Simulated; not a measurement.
PBE against B3LYP (VWN5) for TiCl3(OH), multiplicity 1. Each level is taken at its own relaxed geometries (where no basis is named, def2-TZVP; DFT functionals carry a dispersion term only where D3 is named).

The structure compared is the lowest at B3LYP (VWN5) among those that both levels reach and that pass the checks made (modes over 15 cm⁻¹, clear bonding, no singlet with degenerate open orbitals and, where defined, T1 under 0.022 for singlets or 0.03 for open shells and <S²> within 0.1 of the pure value). Its geometry at B3LYP (VWN5):

```xyz
6

Ti     0.1422    -0.3288     0.1011
Cl    -0.3942    -1.3615     1.9656
Cl    -0.3621    -1.5788    -1.6342
Cl     2.2978     0.0952     0.0600
O     -0.7466     1.1855     0.0000
H     -0.9371     1.9883    -0.4925
```
Charge 0, spin multiplicity 1.

| quantity | PBE | B3LYP (VWN5) | PBE − B3LYP (VWN5) |
|---|---|---|---|
| mean Cl–Ti bond (Å) | 2.198 | 2.197 | 0.000 |
| mean O–H bond (Å) | 0.970 | 0.961 | +0.009 |
| mean O–Ti bond (Å) | 1.774 | 1.759 | +0.016 |
| highest mode (cm⁻¹) | 3764 | 3873 | -108 |
| harmonic zero-point energy (kcal/mol) | 10.06 | 10.22 | -0.16 |

The ab initio and DFT runs are restricted. Only some starts were tried; other isomers or loose complexes may lie lower. Modes are matched by rank, not by symmetry. 

B3LYP (VWN5) is itself an approximate functional, so these are differences between two approximations. Differences are taken before rounding.
Like structures have the same bonds, angles within 12° and torsions within 30°; open shells and d-metal species must also agree within 0.045 Å and 12 % in the top mode, and such a diatomic may not be both longer by over 0.015 Å and stiffer by over 3 % at one level, to screen out the grossest mismatches of electronic state.
Bonds are judged by distance (1.2 times the sum of covalent radii, 1.32 for bridging hydrogen, 1.5 where pieces are held stiffly; atoms across a flat four-ring of two O, N, S or halogen bridges, and doubly bridged s-block atoms, are not joined).
